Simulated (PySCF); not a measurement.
This PySCF input asks for the NMR shieldings of `CCCO[C@@H](C)OC(F)(F)F`, C$_{6}$H$_{11}$F$_{3}$O$_{2}$; the geometry comes from GFN2-xTB.

```python
import basis_set_exchange as bse
import numpy as np
from pyscf import gto, dft
from pyscf.prop import nmr

atoms = """
C     3.028782   -0.452543    0.504933
C     2.121600   -1.204687   -0.460352
C     0.648381   -0.991998   -0.136170
O     0.322679    0.372208   -0.399409
C    -0.904136    0.780634    0.022984
C    -1.028405    2.283947   -0.144548
O    -1.940171    0.136468   -0.811521
C    -2.921412   -0.449885   -0.179391
F    -2.534665   -1.475829    0.611734
F    -3.608571    0.369586    0.645801
F    -3.798113   -0.946529   -1.042508
H     2.796487    0.608434    0.479398
H     2.891756   -0.815327    1.521286
H     4.071164   -0.587947    0.228744
H     2.299955   -0.857078   -1.478012
H     2.331343   -2.274411   -0.417285
H     0.447354   -1.217235    0.921174
H     0.022158   -1.644912   -0.756153
H    -1.103900    0.469899    1.064854
H    -2.007469    2.618094    0.185254
H    -0.256272    2.767824    0.445361
H    -0.888954    2.530675   -1.192385
"""
names = dict.fromkeys(["C", "O", "F", "H"], "pcSseg-1")
basis = {el: gto.basis.parse(bse.get_basis(n, elements=[el], fmt="nwchem")) for el, n in names.items()}
mol = gto.M(atom=atoms, basis=basis, charge=0, verbose=0)
mf = dft.RKS(mol, xc="PBE0")
mf.grids.level = 2
mf.grids.alignment = dft.numint.BLKSIZE   # the property module wants whole blocks of grid points
mf.conv_tol = 1e-9
mf.kernel()

calc = nmr.RKS(mf)   # GIAO
C = mf.mo_coeff
Co = C[:, mf.mo_occ > 0]
resp = mf.gen_response(singlet=True, hermi=2)
def vind(x):   # induced exchange potential for any number of trial vectors
    d = np.einsum("pi,xij,qj->xpq", C, 2 * x.reshape(-1, C.shape[1], Co.shape[1]), Co, optimize=True)
    return np.einsum("xpq,pi,qj->xij", resp(d - d.transpose(0, 2, 1)), C, Co, optimize=True).ravel()
mo1, _ = nmr.rhf.solve_mo1(calc, with_cphf=vind)
sigma = calc.kernel(mo1)
for i, s in enumerate(sigma):   # ppm
    print("%2d %-2s %9.2f" % (i, mol.atom_pure_symbol(i), np.trace(s) / 3))
```

Problem. What are the results?

Solution. 
```
 0 C     172.94
 1 C     159.86
 2 C     110.83
 3 O     235.96
 4 C      79.42
 5 C     162.20
 6 O     176.30
 7 C      56.80
 8 F     240.87
 9 F     240.96
10 F     245.61
11 H      30.22
12 H      30.99
13 H      30.57
14 H      29.89
15 H      30.20
16 H      28.49
17 H      27.26
18 H      26.31
19 H      30.13
20 H      30.24
21 H      29.82
```

These numbers come from an equivalent density-fitted implementation of the same equations, which agrees with the script to about 0.01 ppm for H and up to a few tenths of a ppm for heavy atoms, so last digits may differ.

Problem. Turn these shieldings into chemical shifts. δ = σ(ref) − σ, references computed at the same level: 13C (σref 186.93), 1H (σref 31.72) vs TMS; H2O for 17O (σref 336.08); 19F (σref 170.95) vs CFCl3.

Solution. Averaging equivalent atoms: C 7: 130.1; C 4: 107.5; C 2: 76.1; C 1: 27.1; C 5: 24.7; C 0: 14.0; O 6: 159.8; O 3: 100.1; F 8/9/10: -71.5; H 18: 5.41; H 17: 4.45; H 16: 3.23; H 14: 1.83; H 19/20/21: 1.65; H 15: 1.52; H 11/12/13: 1.13 ppm. Unscaled 19F shifts against computed CFCl3 carry errors that often reach 10 to 50 ppm. Experimental scales use liquid or dissolved standards, which lie at an offset from isolated H2O (liquid H2O: subtract about 36 ppm).

Size and cost of the density-fitted run: 242 basis functions, 46 s wall time on 1 thread of an Arm Neoverse V2, shared host.
